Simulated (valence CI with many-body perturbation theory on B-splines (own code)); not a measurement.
**Questions on Th75+**

Calculated by relativistic CI+MBPT: five valence electrons over a frozen Dirac-Fock core [Ne], radial functions for each j: 9 s, 9 p, 8 d, 6 f, 3 g, 1 h, with the one-electron correlation potential Σ1, the two-electron term Σ2, the three-electron term Σ3, Breit, model QED; selected CI, second order for the rest (own B-spline code, finite nucleus).

No measured spectrum was set against this ion. As an estimate, large intervals hold to a few tenths of a per cent, small ones and those within an open d or f shell to about a per cent. Among the levels kept, up to 620 cm⁻¹ of a level comes from second order outside the variational space, and about a tenth of that is noise between levels of different J, which matters for small intervals.

Levels are named by their leading jj configuration (3d3/2^4 stands for four electrons in 3d with j = 3/2), which in mixed levels can hold well under half, so a name can repeat and another be missing.

Rates and lifetimes use the calculated energies. Strong lines usually hold to 10 to 20 %, long lifetimes can be off by a factor of two.

Problem. What is the ground level?

Solution. (3s^2 3p1/2^2 3p3/2) J=3/2, composition 49 % 3s²3p³ ²P° + 27 % 3s²3p³ ²D° + 23 % 3s²3p³ ⁴S°, g = 1.323.

Problem. How well does LS coupling describe the low levels?

Solution. Among the lowest 20 levels the leading LS term, summed over configurations, holds 54 % on average. For single configurations the figures are 51 % in LS and 92 % in jj coupling. Terms mix most in the J = 3/2 level at 88.75 Ry, where the leading one holds 27 %.

Problem. Among levels below 132.66 Ry, which E1 lines absorb most strongly from the ground level?

Solution. to (3s^2 3p1/2 3p3/2 3d3/2) J=3/2 at 0.9712 nm, f = 0.508; to (3s^2 3p1/2 3p3/2 3d3/2) J=5/2 at 0.9869 nm, f = 0.365; to (3s^2 3p1/2 3p3/2 3d3/2) J=1/2 at 0.9741 nm, f = 0.171.

Problem. What are the static dipole polarisabilities of the lowest levels?

Solution. (3s^2 3p1/2^2 3p3/2) J=3/2 0.000958 (tensor 6.3e-05) bohr³, of which the core gives 1.78e-05.

Problem. Where does the other parity begin?

Solution. At (3s^2 3p1/2^2 3d3/2) J=3/2, 21.76 Ry.

Problem. What is the ionisation energy?

Solution. 9695.5 eV; NIST lists 9690 ± 100 eV (theoretical).

Problem. Name the longest-lived excited levels whose lifetime is computed, and their main decay.

Solution. (3s^2 3p1/2 3p3/2 3d5/2) J=9/2 at 104.20 Ry lives 4.57 ns, mostly by E2 to (3s^2 3p1/2^2 3d5/2) J=5/2.

Run time: the calculation behind this took 3 min of wall time on one thread of Arm Neoverse V1. The host was shared with other jobs, which can slow a run.
